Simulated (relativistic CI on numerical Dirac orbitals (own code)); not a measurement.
Calculated at this level of theory: Dirac-Coulomb-Breit CI, KLI orbitals optimised for each configuration, model QED (radiative potential, 1s self-energy scaled to tabulated hydrogen-like ionisation energies), unscaled Slater integrals (own radial code, finite nucleus).

The strongest absorption lines from the ground level of an ion, among the configurations computed and to levels below about 604 eV (vacuum wavelength in Å, gf): 25.621 (0.024), 26.609 (0.054), 26.670 (3), 32.106 (0.24).

Problem. Which ion is it?
A. Cn72+
B. No60+
C. Bk57+
D. No62+

Solution. D. No62+ has 40 electrons and the ground level 4s²4p⁶4d⁴ ³P0; the strongest line goes to 4s²4p⁶4d³4f ³D°1. The pattern of lines fixes the number of electrons, and along that sequence the line energies rise steadily with the charge (about as its square where n changes within one kind of shell, about linearly where n is kept but much faster in heavy ions where fine structure, which grows about as Z⁴, sets the gap, and irregularly where shells cross), which fixes Z. Configurations outside the model, such as inner-shell arrays, can give stronger lines. At this charge energies of transitions that change n are usually good to better than 1 %, and those within a shell (Δn = 0) to a few per cent.

LS names give the leading component of a level, which can be under half, so a name can repeat, a term be missing and a line seem to break the LS rules.

Time and hardware: the run behind this took 1.5 s on one thread of Arm Neoverse V2. The host was shared with other jobs.
